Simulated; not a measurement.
Input (PBE0/def2-SVP):

Input:
```yaml
crystal:
  periodic: [false, false, false]
  atoms:
    - {symbol: Tl, position_ang: [-0.00000000, -0.00000000, -1.24610888]}
    - {symbol: I, position_ang: [0.00000000, 0.00000000, 1.90443055]}
basis:
  gaussian:
    orbitals: def2-SVP
hamiltonian:
  xc: {name: PBE0}
total_charge: -1
magnetization: {spin_polarized: true, initial_magnetization: 1}
```

End of the output:

```
integrals: 0.02 GiB planned
687 factors; integrals over basis functions are off by at most 2.4e-4 eV
mean field: 0.27 GiB planned
mean field evaluation 1: about -12797.6415 eV, gradient 9.2e0 eV
mean field evaluation 2: about -12797.7602 eV, gradient 8.5e0 eV
mean field evaluation 4: about -12798.1989 eV, gradient 5.9e-1 eV
mean field evaluation 8: about -12798.2105 eV, gradient 2.5e-2 eV
mean field evaluation 16: about -12798.2105 eV, gradient 1.5e-5 eV
mean field evaluation 32: about -12798.2105 eV, gradient 1.6e-5 eV
mean field -12798.21054997 eV, -470.3255627727 hartree, gradient 1.6e-5 eV, S^2 0.752475; 2 other end points of the search recorded, 0 dependent functions left out
reference -12798.21057254 eV, -470.3255636023 hartree; 24, 23 occupied and 28, 29 virtual orbitals, 687 factors
Total energy: -12798.21057254 eV, -470.3255636023 hartree
```
